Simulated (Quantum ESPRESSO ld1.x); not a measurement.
The uranium ion U10+, 82 electrons, occupied as [Hg] 6p2.

All-electron calculation, scalar-relativistic Kohn-Sham, LDA (Slater exchange, VWN5 correlation), spin-polarised, spherical densities, point nucleus; open shells are filled with parallel spins first. Program: ld1.x of Quantum ESPRESSO 7.5.

Energy parts (eV):
| part | energy |
|---|---|
| total | -760333.5 |
| kinetic | 895294.4 |
| electron-nucleus | -1914219.4 |
| Hartree | 270910.2 |
| exchange-correlation | -12318.7 |

Orbitals (lengths in bohr, moments of r in powers of bohr; r(max) is where P^2 peaks; r(90%) holds 90 % of the orbital's charge):
orbital	occ.	eigenvalue (eV)	<r^2>	r(90%)	r(max)
1s up	1	-116172	0.0002615	0.0253	0.008119
1s down	1	-116171	0.0002615	0.0253	0.008119
2s up	1	-21841.8	0.003909	0.0895	0.04829
2s down	1	-21841.7	0.003909	0.0895	0.04829
2p up	3	-18165.4	0.003498	0.0874	0.04128
2p down	3	-18165.3	0.003498	0.0874	0.04128
3s up	1	-5624.49	0.02505	0.217	0.1367
3s down	1	-5624.40	0.02505	0.217	0.1367
3p up	3	-4604.63	0.02687	0.228	0.1395
3p down	3	-4604.53	0.02687	0.228	0.1395
3d up	5	-3721.71	0.02237	0.214	0.1140
3d down	5	-3721.62	0.02237	0.214	0.1140
4s up	1	-1541.01	0.1156	0.458	0.3043
4s down	1	-1540.88	0.1156	0.458	0.3043
4p up	3	-1207.83	0.1351	0.498	0.3255
4p down	3	-1207.69	0.1351	0.498	0.3255
4d up	5	-873.481	0.1474	0.529	0.3285
4d down	5	-873.329	0.1474	0.529	0.3285
4f up	7	-519.035	0.1467	0.548	0.2849
4f down	7	-518.880	0.1466	0.548	0.2849
5s up	1	-453.716	0.4913	0.935	0.6311
5s down	1	-453.390	0.4910	0.935	0.6312
5p up	3	-349.381	0.6203	1.06	0.7007
5p down	3	-349.006	0.6191	1.05	0.7007
5d up	5	-239.098	0.8357	1.24	0.7887
5d down	5	-238.520	0.8305	1.24	0.7882
6s up	1	-175.702	1.968	1.85	1.283
6s down	1	-173.705	1.956	1.85	1.277
6p up	2	-143.651	2.547	2.11	1.462
6p down	0	-141.383	2.546	2.11	1.457
5f up	0	-135.094	1.443	1.67	0.9749
5f down	0	-133.846	1.418	1.66	0.9684
6d up	0	-107.905	3.607	2.52	1.743
6d down	0	-105.760	3.654	2.54	1.745
7s up	0	-92.5777	5.953	3.19	2.345
7s down	0	-91.3610	6.061	3.21	2.358

The highest occupied level is 6p up at -143.65 eV. Spin moment in Bohr magnetons: 2. Summed over all electrons, <r^2> = 27.08 bohr^2, which gives a Langevin (diamagnetic) susceptibility term of -21.5 x 10^-6 cm^3/mol. For comparison, the ionisation energy in NIST's Atomic Spectra Database is 158 eV (theoretical). In exact Kohn-Sham theory the highest level is minus the ionisation energy; the functional's error, spin-orbit coupling or QED terms that a run lacks, the filling of open shells and the uncertainty of a tabulated value can all part the two. The density falls to 0.001 e/bohr^3 at r = 2.74 bohr.

Beside tabulated values, note that scalar-relativistic runs lack spin-orbit coupling.

Run time: the run behind this took 1 s on one thread of Intel Xeon at 2.6 GHz. The host was shared with other jobs, which can slow a run.
